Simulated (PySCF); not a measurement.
**Lr⁸⁴⁺: fine-structure interval**

Lr⁸⁴⁺ [Ar] 3d1 [3d3/2^1, M_J = 3/2] → Lr⁸⁴⁺ [Ar] 3d1 [3d5/2^1, M_J = 5/2], as a difference of total energies. All numbers are calculated (PySCF 2.14, the two-component X2C-1e Hamiltonian, in an even-tempered Gaussian basis (14 s from 36 bohr⁻², ratio 2.8; 13 p from 47 bohr⁻², ratio 2.8; 8 d from 47 bohr⁻², ratio 2.8; 3 f from 140 bohr⁻², ratio 3)). Correlated levels: [Ne] frozen; the 64 highest virtual spinors dropped. "Screened" scales the spin-orbit matrix elements by Boettger's factors to mimic the two-electron term; Breit and QED terms are absent.

```tsv
method	fine-structure interval (cm⁻¹)
GHF (screened spin-orbit)	2904100
GMP2 (screened spin-orbit)	2905700
GHF (bare spin-orbit)	3223200
```
